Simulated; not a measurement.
The numbers below are computed, except where a source is named.
Species: neutral roentgenium. Configuration: [Rn] 5f14 6d10 7s1 (a chosen configuration; the ground configuration is not known). Code: a radial shooting solver on a logarithmic mesh with Libxc functionals. Model: scalar-relativistic Kohn-Sham, r2SCAN, spin-polarised, spherical densities, finite nucleus; open shells are filled with parallel spins first (spin-orbit coupling, left out, can overturn this in heavy ions); meta-GGA in the generalised Kohn-Sham scheme; Fermi nuclear charge, rms radius 6.05 fm (estimated from 0.836 A^(1/3) + 0.57 fm).

Unscreened Slater integrals over Kohn-Sham orbitals (hartree). They are taken over the spin-up orbitals.

F0(6d,6d): 0.48895
F2(6d,6d): 0.25306
F4(6d,6d): 0.16706
F0(6d,7s): 0.39983
G2(6d,7s): 0.14424
F0(6d,6p): 0.57679
F2(6d,6p): 0.27264
G1(6d,6p): 0.30108
G3(6d,6p): 0.18845
F0(6d,5f): 0.62548
F2(6d,5f): 0.17570
F4(6d,5f): 0.085582
G1(6d,5f): 0.058087
G3(6d,5f): 0.052073
G5(6d,5f): 0.041981
F0(7s,7s): 0.35514
F0(7s,6p): 0.43659
G1(7s,6p): 0.047374
F0(7s,5f): 0.45723
G3(7s,5f): 0.017848
F0(6p,6p): 0.74701
F2(6p,6p): 0.40829
F0(6p,5f): 0.87842
F2(6p,5f): 0.35348
G2(6p,5f): 0.16967
G4(6p,5f): 0.13525
F0(5f,5f): 1.2367
F2(5f,5f): 0.63042
F4(5f,5f): 0.42053
F6(5f,5f): 0.31265

Cost: the run behind this took 0.44 s on one thread (processor not recorded).
